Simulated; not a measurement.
## Molecular dynamics of CH6BOSi, charge +1

Input:

```yaml
crystal:
  periodic: [false, false, false]
  atoms:
    - { symbol: C, position_ang: [-0.822993, 1.615508, -0.94747] }
    - { symbol: O, position_ang: [-0.5071, 0.395472, -1.067176] }
    - { symbol: B, position_ang: [0.380772, -0.639247, -0.584088] }
    - { symbol: Si, position_ang: [0.201338, -1.352134, 1.206596] }
    - { symbol: H, position_ang: [-1.646656, 1.977185, -1.557702] }
    - { symbol: H, position_ang: [-0.272997, 2.264247, -0.261807] }
    - { symbol: H, position_ang: [1.223585, -0.970824, -1.348078] }
    - { symbol: H, position_ang: [1.158196, -2.400365, 1.63495] }
    - { symbol: H, position_ang: [-0.844646, -0.830716, 2.128303] }
    - { symbol: H, position_ang: [1.130501, -0.059135, 0.796484] }
total_charge: 1
basis:
  gaussian: { orbitals: "6-31G" }
hamiltonian:
  xc: r2scan
  dispersion: d4
md:
  timestep: 0.5
  n_steps: 181
  ensemble: nve
  temperature: 300.0
  initial_velocities: maxwell_boltzmann
  seed: 8111
```

Run as:

```bash
$ dft run input.yaml --threads 1 --pin off --max-ram 2048MiB --backend cpu --events-out ev --progress --plain --runs-dir out
```

It starts at the highest image of a converged band, a first-order saddle point between two minima.

Output, in part (one step line in 7, the closing report, with atoms numbered from 0):

```
md step     0: t =     0.00 fs  T =   300.0 K  F+E_penalty+E_count = -11720.86656948 eV  E_kin = 0.310224 eV  conserved = -11720.55634549 eV  (25 SCF iters)
md step     7: t =     3.50 fs  T =   165.7 K  F+E_penalty+E_count = -11720.72657902 eV  E_kin = 0.171344 eV  conserved = -11720.55523512 eV  (23 SCF iters)
md step    14: t =     7.00 fs  T =   103.3 K  F+E_penalty+E_count = -11720.66192010 eV  E_kin = 0.106839 eV  conserved = -11720.55508066 eV  (23 SCF iters)
md step    21: t =    10.50 fs  T =   188.6 K  F+E_penalty+E_count = -11720.75102723 eV  E_kin = 0.195070 eV  conserved = -11720.55595752 eV  (29 SCF iters)
md step    28: t =    14.00 fs  T =   158.7 K  F+E_penalty+E_count = -11720.71947046 eV  E_kin = 0.164134 eV  conserved = -11720.55533603 eV  (22 SCF iters)
md step    35: t =    17.50 fs  T =   131.5 K  F+E_penalty+E_count = -11720.69104430 eV  E_kin = 0.135947 eV  conserved = -11720.55509702 eV  (23 SCF iters)
md step    42: t =    21.00 fs  T =   229.0 K  F+E_penalty+E_count = -11720.79285805 eV  E_kin = 0.236837 eV  conserved = -11720.55602089 eV  (29 SCF iters)
md step    49: t =    24.50 fs  T =   163.0 K  F+E_penalty+E_count = -11720.72378831 eV  E_kin = 0.168566 eV  conserved = -11720.55522265 eV  (23 SCF iters)
md step    56: t =    28.00 fs  T =   114.7 K  F+E_penalty+E_count = -11720.67376312 eV  E_kin = 0.118633 eV  conserved = -11720.55513026 eV  (24 SCF iters)
md step    63: t =    31.50 fs  T =   213.4 K  F+E_penalty+E_count = -11720.77651219 eV  E_kin = 0.220695 eV  conserved = -11720.55581737 eV  (29 SCF iters)
md step    70: t =    35.00 fs  T =   236.1 K  F+E_penalty+E_count = -11720.79932876 eV  E_kin = 0.244123 eV  conserved = -11720.55520619 eV  (29 SCF iters)
md step    77: t =    38.50 fs  T =   261.5 K  F+E_penalty+E_count = -11720.82568286 eV  E_kin = 0.270399 eV  conserved = -11720.55528395 eV  (29 SCF iters)
md step    84: t =    42.00 fs  T =   372.8 K  F+E_penalty+E_count = -11720.94133005 eV  E_kin = 0.385519 eV  conserved = -11720.55581108 eV  (27 SCF iters)
md step    91: t =    45.50 fs  T =   363.7 K  F+E_penalty+E_count = -11720.93134200 eV  E_kin = 0.376057 eV  conserved = -11720.55528471 eV  (27 SCF iters)
md step    98: t =    49.00 fs  T =   312.7 K  F+E_penalty+E_count = -11720.87863546 eV  E_kin = 0.323334 eV  conserved = -11720.55530147 eV  (29 SCF iters)
md step   105: t =    52.50 fs  T =   382.9 K  F+E_penalty+E_count = -11720.95153924 eV  E_kin = 0.395953 eV  conserved = -11720.55558656 eV  (27 SCF iters)
md step   112: t =    56.00 fs  T =   419.8 K  F+E_penalty+E_count = -11720.98953634 eV  E_kin = 0.434094 eV  conserved = -11720.55544185 eV  (26 SCF iters)
md step   119: t =    59.50 fs  T =   350.0 K  F+E_penalty+E_count = -11720.91738242 eV  E_kin = 0.361921 eV  conserved = -11720.55546188 eV  (26 SCF iters)
md step   126: t =    63.00 fs  T =   336.9 K  F+E_penalty+E_count = -11720.90366641 eV  E_kin = 0.348336 eV  conserved = -11720.55533073 eV  (26 SCF iters)
md step   133: t =    66.50 fs  T =   411.8 K  F+E_penalty+E_count = -11720.98133588 eV  E_kin = 0.425790 eV  conserved = -11720.55554587 eV  (26 SCF iters)
md step   140: t =    70.00 fs  T =   374.2 K  F+E_penalty+E_count = -11720.94236121 eV  E_kin = 0.386944 eV  conserved = -11720.55541689 eV  (26 SCF iters)
md step   147: t =    73.50 fs  T =   385.2 K  F+E_penalty+E_count = -11720.95375518 eV  E_kin = 0.398287 eV  conserved = -11720.55546864 eV  (27 SCF iters)
md step   154: t =    77.00 fs  T =   418.4 K  F+E_penalty+E_count = -11720.98813011 eV  E_kin = 0.432685 eV  conserved = -11720.55544471 eV  (27 SCF iters)
md step   161: t =    80.50 fs  T =   398.0 K  F+E_penalty+E_count = -11720.96710658 eV  E_kin = 0.411571 eV  conserved = -11720.55553606 eV  (26 SCF iters)
md step   168: t =    84.00 fs  T =   402.5 K  F+E_penalty+E_count = -11720.97150397 eV  E_kin = 0.416203 eV  conserved = -11720.55530142 eV  (27 SCF iters)
md step   175: t =    87.50 fs  T =   454.4 K  F+E_penalty+E_count = -11721.02559893 eV  E_kin = 0.469891 eV  conserved = -11720.55570782 eV  (26 SCF iters)
md step   181: t =    90.50 fs  T =   382.5 K  F+E_penalty+E_count = -11720.95105491 eV  E_kin = 0.395579 eV  conserved = -11720.55547637 eV  (26 SCF iters)
Total energy: -11720.95106398 eV, -430.7370068554 hartree
Atom 0 at    -0.908941     1.577757    -0.923551 Å, force     1.104518     0.295626    -0.396071 eV/Å
Atom 1 at    -0.311077     0.448284    -0.967632 Å, force    -0.724597     0.997175    -0.246427 eV/Å
Atom 2 at     0.312213    -0.790694    -0.775012 Å, force     0.203912    -0.023673     0.210991 eV/Å
Atom 3 at     0.216883    -1.269822     1.212130 Å, force     0.688384    -0.421707     0.428824 eV/Å
Atom 4 at    -1.889966     1.748800    -0.518111 Å, force    -0.811208    -0.861892    -0.052514 eV/Å
Atom 5 at    -0.403649     2.482797    -1.286896 Å, force     0.461931    -0.445404     0.264925 eV/Å
Atom 6 at     0.784458    -1.372105    -1.705487 Å, force    -0.499318     0.085306    -0.048760 eV/Å
Atom 7 at     0.944390    -2.544749     1.596934 Å, force    -0.280343     0.368240    -0.235967 eV/Å
Atom 8 at    -1.267913    -1.312056     1.417007 Å, force    -0.081216    -0.033953     0.016146 eV/Å
Atom 9 at     0.795610    -0.079925     1.917055 Å, force    -0.062063     0.040282     0.058851 eV/Å
Dipole moment:    -0.325374     0.758692    -0.522483 e Å
```

The run went to its last step. The conserved energy stayed within 0.13 meV per atom of its start (net change 0.087 meV per atom), so the integration is sound. A run of 0.09 ps of so small a system gives no equilibrium averages. The orbitals stay closed-shell, which can raise the energy where a bond breaks towards radicals; this wasn't checked here. Limits of this set-up: no polarisation functions, the dipole of an ion depends on the origin.

The step under study would form B3–H10 and break Si4–H10. These pairs go: B3–H10 1.67 → 2.83 Å, Si4–H10 1.64 → 1.50 Å. In the last frame they stand as before the step (other bonds may differ from the relaxed reactants and products). It ends as one piece, CH6BOSi (total charge +1). Pairs count as bonded within 1.25 times the sum of covalent radii (0.12 Å more for H–H).

Last frame:

```xyz
10
Properties=species:S:1:pos:R:3
C -0.909 1.578 -0.924
O -0.311 0.448 -0.968
B 0.312 -0.791 -0.775
Si 0.217 -1.270 1.212
H -1.890 1.749 -0.518
H -0.404 2.483 -1.287
H 0.784 -1.372 -1.706
H 0.944 -2.545 1.597
H -1.268 -1.312 1.417
H 0.796 -0.080 1.917
```

Run time: 11 min on 1 thread of Arm Neoverse V2, on a shared host, peak memory 0.12 GiB.
